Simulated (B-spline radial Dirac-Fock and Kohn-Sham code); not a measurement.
## How the binding energies of Am²¹⁺ add up

System: Am²¹⁺, configuration 1s2 2s2 2p6 3s2 3p6 3d10 4s2 4p6 4d10 4f14 5s2 5p6 5d6; nuclear rms radius 5.9048 fm (A = 243).

Model: Dirac-Fock ΔSCF + Breit + QED. Program: a B-spline atomic structure program. Correlation energy is missing from these numbers. Energies are counted from the vacuum level.

All terms are in eV, carry their sign (relaxation lowers the binding energy) and add up to the binding energy; ⟨r⟩ is the mean radius of the orbital in the initial state.

```
  subshell  −ε (Koopmans)  relaxation    Gaunt  retardation  self-energy  vacuum polarisation  binding energy  ⟨r⟩ (bohr)
    K (1s)       126387.3      -96.90  -595.05        57.81      -389.38               101.90        125465.7       0.013
   L1 (2s)        24478.2      -53.92   -73.73         5.81       -65.09                16.51         24307.8       0.054
L2 (2p1/2)        23622.3      -59.95  -123.86        11.52        -6.75                 2.18         23445.5       0.043
L3 (2p3/2)        19122.8      -53.26   -77.22        18.71        -6.04                -0.48         19004.5       0.054
   M1 (3s)         6681.9      -26.68   -14.95         1.21       -15.31                 3.89          6630.1       0.140
M2 (3p1/2)         6292.6      -28.32   -24.94         1.89        -1.99                 0.57          6239.8       0.131
M3 (3p3/2)         5236.0      -24.74   -15.10         3.85        -1.63                -0.15          5198.2       0.150
M4 (3d3/2)         4627.3      -28.49   -11.22         1.12         0.94                -0.17          4589.5       0.130
M5 (3d5/2)         4418.4      -27.31    -7.95         1.22         0.41                -0.16          4384.6       0.135
   N1 (4s)         2121.7       -8.59    -3.66         0.31        -4.15                 1.06          2106.7       0.303
N2 (4p1/2)         1943.0       -8.79    -6.11         0.46        -0.47                 0.15          1928.3       0.301
N3 (4p3/2)         1658.0       -7.13    -3.40         0.97        -0.38                -0.05          1648.0       0.336
N4 (4d3/2)         1373.8       -7.57    -2.06         0.19         0.28                -0.05          1364.5       0.332
N5 (4d5/2)         1321.4       -7.07    -1.27         0.22         0.15                -0.05          1313.4       0.342
N6 (4f5/2)          947.6       -7.93    -0.16        -0.07         0.25                -0.04           939.7       0.327
N7 (4f7/2)          933.7       -7.67     0.20        -0.06         0.20                -0.04           926.3       0.332
   O1 (5s)          824.3       -1.37    -1.01         0.09        -1.14                 0.29           821.2       0.612
O2 (5p1/2)          747.1       -1.34    -1.58         0.11        -0.11                 0.04           744.2       0.629
O3 (5p3/2)          670.0       -1.01    -0.87         0.26        -0.09                -0.02           668.3       0.690
 O4,5 (5d)          547.4       -0.83    -0.34         0.05         0.06                -0.01           546.3       0.752
```

For the deepest level, K (1s), the Breit terms make up -0.428 % of the binding energy, QED -0.229 % and orbital relaxation -0.077 %.

Spin-orbit splittings: 2p 4440.9 eV, 3p 1041.6 eV, 3d 204.9 eV, 4p 280.2 eV, 4d 51.18 eV, 4f 13.34 eV, 5p 75.92 eV.

Going to the tabulated ground configuration of the next ion removes an electron from O4,5 (5d), computed at 546.3 eV. NIST lists 541 ± 4 eV as the ionisation energy of this species (theoretical), -5.32 eV from the computed value. Where a p, d or f shell is open in either ion the computed value averages over both j values and all terms, while the table refers to the lowest levels; that difference holds spin-orbit splitting (largest in heavy or highly charged ions), term energies where several electrons share open shells, and correlation, and it can reach 10 % or more.
